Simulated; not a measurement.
The numbers below are computed, except where a source is named.
Species: At3+. Configuration: [Hg] 6p2 (the NIST ground configuration). Code: a radial shooting solver on a logarithmic mesh with Libxc functionals. Model: non-relativistic Kohn-Sham, exchange-only PBE, spin-polarised, spherical densities, point nucleus; open shells are filled with parallel spins first (spin-orbit coupling, left out, can overturn this in heavy ions); relativity is left out, which matters for an element this heavy.

X-ray form factor f0, the Fourier transform of the density (f0(0) = 82):

sin(theta)/lambda (1/angstrom),f0 (electrons)
0.05,81.102
0.1,78.639
0.15,75.163
0.2,71.251
0.25,67.298
0.3,63.497
0.4,56.542
0.5,50.492
0.6,45.353
0.8,37.384
1,31.292
1.25,25.116
1.5,20.428
2,15.112

Cost: the calculation behind this took 0.34 s of wall time on one thread of Arm Neoverse N1. The host was shared with other jobs, which can slow a run.
